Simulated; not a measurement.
The gradient vanishes at this geometry of [H3OSi]+.

```xyz
5

O      0.9970    -0.4859    -0.0395
Si    -0.5026     0.0262     0.0080
H      1.8099     0.0570    -0.0205
H     -0.8148     1.4734     0.0908
H     -1.4895    -1.0707    -0.0389
```
Charge +1, spin multiplicity 1.

Task: Minimum or saddle, according to PBE-D3(BJ)/def2-TZVP, restricted?

Result: Minimum. Vibrational wavenumbers (cm⁻¹): 572, 598, 688, 737, 898, 1047, 2220, 2301, 3672. The finite-difference Hessian keeps the D3 coordination weights fixed.
